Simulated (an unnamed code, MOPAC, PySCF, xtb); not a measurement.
Torsion N1–Se2–O3–H6 in H3NOSe (SMILES N[Se]O); at each angle all else is relaxed with GFN2-xTB, and the levels are single points there.
Geometry at 270° (charge 0, multiplicity 1):
```xyz
6

N     -1.0056     0.0242    -0.0767
Se     0.4950    -0.4052     0.8792
O      1.6931    -0.2491    -0.4530
H     -1.7335    -0.6757    -0.0061
H     -1.3822     0.9333     0.1648
H      1.8036    -1.0854    -0.9140
```

| level | energy at 180° less that at 270° (kcal/mol) | minus MP2/CBS(cc-pVTZ, cc-pVQZ) + ΔCCSD(T)/cc-pVTZ | cost |
|---|---|---|---|
| GFN-FF | 2.98 | -2.34 | - |
| AM1 | 3.18 | -2.14 | - |
| PM3 | 5.19 | -0.12 | - |
| PBE-D3(BJ)/def2-TZVPP | 5.62 | 0.30 | ×1 |
| BLYP-D4/def2-TZVPP | 5.47 | 0.15 | ×1 |
| B3LYP/3-21G | 7.12 | 1.80 | - |
| B3LYP-D3(BJ)/def2-TZVPP | 5.29 | -0.03 | ×2 |
| PBE0-D4/def2-TZVPP | 5.36 | 0.05 | ×2 |
| M06-2X/6-31G* | 6.22 | 0.90 | - |
| wB97M-V/def2-TZVPP | 5.43 | 0.11 | ×4 |
| MP2/cc-pVQZ | 5.31 | -0.01 | ×3 |
| MP2/CBS(cc-pVTZ, cc-pVQZ) | 5.19 | -0.13 | - |
| SCS-MP2/cc-pVDZ | 5.88 | 0.56 | - |
| MP2/CBS(cc-pVTZ, cc-pVQZ) + ΔCCSD(T)/cc-pVTZ | 5.32 | 0.00 | ×10 |

 The comparison column counts from a level with limits of its own.

The rows run from 2.98 (GFN-FF) to 7.12 kcal/mol (B3LYP/3-21G).

On the grid 0° to 330°, 180° is the highest and 270° the lowest point at MP2/CBS(cc-pVTZ, cc-pVQZ) + ΔCCSD(T)/cc-pVTZ.

Cores are frozen in the correlated methods. Filled d and f shells under p-block atoms count as core. CBS: X⁻³ extrapolation of the correlation energy, Hartree–Fock from the larger set. Rows in 3-21G, 6-31G* carry no dispersion term and start afresh at each structure (6-31G* with six Cartesian d functions); the Pople sets are all-electron and without relativity. The state reached by AM1, PM3 isn't checked.

Run with the unnamed code; MOPAC for AM1, PM3 (differences of heats of formation); PySCF for 3-21G rows, 6-31G* rows, the dispersion terms; xtb for the GFN methods.

Costs are rough ratios of core time to PBE/def2-TZVPP (about 4 s over the structures, on one shared machine); a dash marks a level with no comparable run of its own.
